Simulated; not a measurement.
Reactions of `C[Si](O)(O)[SiH3]`.

Isolated molecules relaxed with PBE0-D4/def2-TZVP; ΔE leaves out vibrations. CBS: MP2 limit from def2 TZ/QZ plus the TZ coupled-cluster correction, frozen cores. This one scheme is used for every species. No spin–orbit coupling; open shells (•) take unrestricted orbitals. For Sc outer-core shells are correlated without core-valence functions, which leaves a few kJ/mol of doubt a bond. Scalar relativity is left out up to krypton. One conformer a species, not always the lowest.

(1) Order these by ΔE at CCSD(T)/CBS, lowest first. (Best estimate.)
A. `C[Si](O)(O)[SiH3]` → `OC([SiH3])O[SiH3]`
B. `C[Si](O)(O)[SiH3]` + `[OH][Sc]([OH])[OH]` → `[OH][Sc]([OH])[O][SiH3]` + `C[SiH](O)O`
C. `C[Si](O)(O)[SiH3]` + `C[SiH](O)O` → `C[SiH](O)O[Si](C)(O)O` + SiH₄
D. `C[Si](O)(O)[SiH3]` → `OC(O)[SiH2][SiH3]`
E. `C[Si](O)(O)[SiH3]` → `[CH3]`• + `O[Si](O)[SiH3]`•
F. `C[Si](O)(O)[SiH3]` + H–F → `C[Si](O)(F)[SiH3]` + H₂O
G. `C[Si](O)(O)[SiH3]` → `C[SiH](O)O[SiH3]`

Largest T1 diagnostic: 0.016, for `[OH][Sc]([OH])[OH]`.

Results:

(1) C (-155.8 kJ/mol), B (-132.6 kJ/mol), G (-120.8 kJ/mol), F (-49.7 kJ/mol), A (+282.1 kJ/mol), D (+363.7 kJ/mol), E (+395.1 kJ/mol).

Wall-clock times of runs on species here: PBE0-D4/def2-TZVP vibrational analysis (9 runs), 0.8 s to 2.9 min each. They ran on 2 to 4 threads of Arm Neoverse V1 or Arm Neoverse V2 (where recorded). Some shared hosts; development build.
